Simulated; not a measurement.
Isolated molecules relaxed with PBE0-D4/def2-TZVP; ΔE leaves out vibrations. CBS: MP2 limit from def2 TZ/QZ plus the TZ coupled-cluster correction, frozen cores. This one scheme is used for every species. Functionals use def2-TZVPP. B3LYP here is the variant with VWN-RPA as its local correlation; programs differ in this. HSE06 is defined as in plane-wave codes. For Ti outer-core shells are correlated without core-valence functions, which leaves a few kJ/mol of doubt a bond. Scalar relativity is left out up to krypton. One conformer a species, not always the lowest.

`[CH3][Ti-]1([OH])([Cl])[O]C=CC=[O+]1` + H–F → `[CH3][Ti]([OH])([F])[Cl]` + `O=C/C=C\O`  (ligand exchange at a Ti–O bond)

Problem. Is it downhill or uphill in electronic energy at CCSD(T)/CBS, and by how much? (Best estimate.)

Solution. The calculation gave: Uphill: ΔE = +1.9 kcal/mol.

Problem. What do these levels give: r2SCAN-D4, B3LYP-D4, HSE06-D4, PBE-QIDH, r2SCAN, PBE0, B3LYP, BHLYP, RPA@PBE/def2-TZVPP, HF/def2-TZVPP, MP2/def2-QZVPP, HF/CBS(def2)? (Best estimate.)

Solution. Computed: r2SCAN-D4 -3.5, B3LYP-D4 -2.6, HSE06-D4 -3.2, PBE-QIDH -1.6, r2SCAN -4.5, PBE0 -5.9, B3LYP -7.3, BHLYP -3.8, RPA@PBE/def2-TZVPP -0.3, HF/def2-TZVPP -1.5, MP2/def2-QZVPP 1.0, HF/CBS(def2) -1.8 kcal/mol.

Largest T1 diagnostic among the species: 0.023, so the coupled-cluster value is less sure than usual.

The D4 term adds +4.7 kcal/mol with B3LYP and +2.8 kcal/mol with PBE0; it sums over pairs of atoms, weighted by their polarisabilities, and B3LYP, whose exchange is more repulsive, gets the larger term. From r2SCAN to r2SCAN0 (25 % exact exchange), in def2-TZVPP and without D4, ΔE moves by +1.6 kcal/mol. At CCSD(T), def2-SVP lies −2.1 kcal/mol from the extrapolated value and def2-TZVPP −1.4 kcal/mol.

Wall-clock times of runs on species here (2 to 16 atoms): CCSD(T)/def2-QZVPP single point, 0.75 s on 2 threads; PBE0-D4/def2-TZVP vibrational analysis (4 runs), 1.2 s to 5 min each on 2 to 4 threads, plus one NVIDIA H100 GPU for one of the runs. They ran on AMD EPYC 7R13 or Arm Neoverse N1 (where recorded). Some hosts and some GPUs were shared, so the times are rough. The program was a development build.
